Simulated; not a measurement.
Reactions of CH$_{7}$GeNSi, SMILES `[SiH3][CH]1[NH][GeH2]1`.

Program: an electronic-structure code. Geometries: PBE0-D4/def2-TZVP. ΔE: electronic, gas phase. CBS: MP2 limit from def2 TZ/QZ plus the TZ coupled-cluster correction, frozen cores. This one scheme is used for every species. Double bonds are as drawn, so ΔE can hold a change between cis and trans. DFT in def2-TZVPP. B3LYP here is the variant with VWN-RPA as its local correlation; programs differ in this. For Br, Ge, Sc outer-core shells are correlated without core-valence functions, which leaves a few kJ/mol of doubt a bond. Scalar relativity is left out up to krypton. Each species was taken in one conformer, which may not be the lowest.

```json
{"reaction": "`[SiH3][CH]1[NH][GeH2]1` + `C=C(F)S` → `C=C(F)S[SiH3]` + `[CH2]1[NH][GeH2]1`", "B3LYP-D4 (kcal/mol)": "-13.3", "ωB97X-V (kcal/mol)": "-13.4", "B2PLYP (kcal/mol)": "-13.3", "CCSD/CBS(def2) (kcal/mol)": "-12.7", "CCSD(T)/CBS(def2) (kcal/mol)": "-12.8"}
{"reaction": "`[SiH3][CH]1[NH][GeH2]1` + `CB/C=C/O` → `CB/C=C/[SiH3]` + `O[CH]1[NH][GeH2]1`", "B3LYP-D4 (kcal/mol)": "7.3", "ωB97X-V (kcal/mol)": "14.1", "B2PLYP (kcal/mol)": "11.4", "CCSD/CBS(def2) (kcal/mol)": "14.5", "CCSD(T)/CBS(def2) (kcal/mol)": "14.9"}
{"reaction": "`[SiH3][CH]1[NH][GeH2]1` + `BN[SiH2]C` → `BN([SiH3])[SiH2]C` + `[CH2]1[NH][GeH2]1`", "B3LYP-D4 (kcal/mol)": "-9.0", "ωB97X-V (kcal/mol)": "-8.9", "B2PLYP (kcal/mol)": "-8.5", "CCSD/CBS(def2) (kcal/mol)": "-8.9", "CCSD(T)/CBS(def2) (kcal/mol)": "-8.7"}
{"reaction": "`[SiH3][CH]1[NH][GeH2]1` + `[OH][Sc]([F])[Cl]` → `[F][Sc]([Cl])[O][SiH3]` + `[CH2]1[NH][GeH2]1`", "B3LYP-D4 (kcal/mol)": "-25.1", "ωB97X-V (kcal/mol)": "-24.5", "B2PLYP (kcal/mol)": "-26.0", "CCSD/CBS(def2) (kcal/mol)": "-25.7", "CCSD(T)/CBS(def2) (kcal/mol)": "-24.9"}
{"reaction": "`[SiH3][CH]1[NH][GeH2]1` + `C#COC` → `COC#C[SiH3]` + `[CH2]1[NH][GeH2]1`", "B3LYP-D4 (kcal/mol)": "-10.5", "ωB97X-V (kcal/mol)": "-10.1", "B2PLYP (kcal/mol)": "-11.2", "CCSD/CBS(def2) (kcal/mol)": "-9.6", "CCSD(T)/CBS(def2) (kcal/mol)": "-9.5"}
{"reaction": "`[SiH3][CH]1[NH][GeH2]1` + `OC(O)[SiH3]` → `OC([SiH3])O[SiH3]` + `[CH2]1[NH][GeH2]1`", "B3LYP-D4 (kcal/mol)": "-19.8", "ωB97X-V (kcal/mol)": "-19.3", "B2PLYP (kcal/mol)": "-20.0", "CCSD/CBS(def2) (kcal/mol)": "-19.0", "CCSD(T)/CBS(def2) (kcal/mol)": "-18.4"}
{"reaction": "`[SiH3][CH]1[NH][GeH2]1` + `N[SiH](F)Br` → `F[SiH](Br)N[SiH3]` + `[CH2]1[NH][GeH2]1`", "B3LYP-D4 (kcal/mol)": "-11.9", "ωB97X-V (kcal/mol)": "-11.8", "B2PLYP (kcal/mol)": "-12.2", "CCSD/CBS(def2) (kcal/mol)": "-11.8", "CCSD(T)/CBS(def2) (kcal/mol)": "-11.4"}
```

Largest T1 diagnostic: 0.016, for `[OH][Sc]([F])[Cl]`.

Wall times of runs on species here (5 to 15 atoms): PBE0-D4/def2-TZVPP single point (17 runs), 1.2 to 6 s each on 2 to 4 threads, plus one NVIDIA H100 GPU for one of the runs; wB97X-V/def2-TZVPP single point (17 runs), 3.1 to 13 s each on 2 to 4 threads, plus one NVIDIA H100 GPU for one of the runs; PBE0-D4/def2-TZVP relaxation (17 runs), 13 to 77 s each on 2 to 4 threads, plus one NVIDIA H100 GPU for 2 of the runs; CCSD(T)/def2-TZVPP single point (17 runs), 2.3 s to 5.6 min each on 2 to 4 threads, plus one NVIDIA H100 GPU for 4 of the runs. They ran on various AMD EPYC, Arm Neoverse and Intel Xeon processors (where recorded). Some hosts and some GPUs were shared, so the times are rough. The program was a development build.
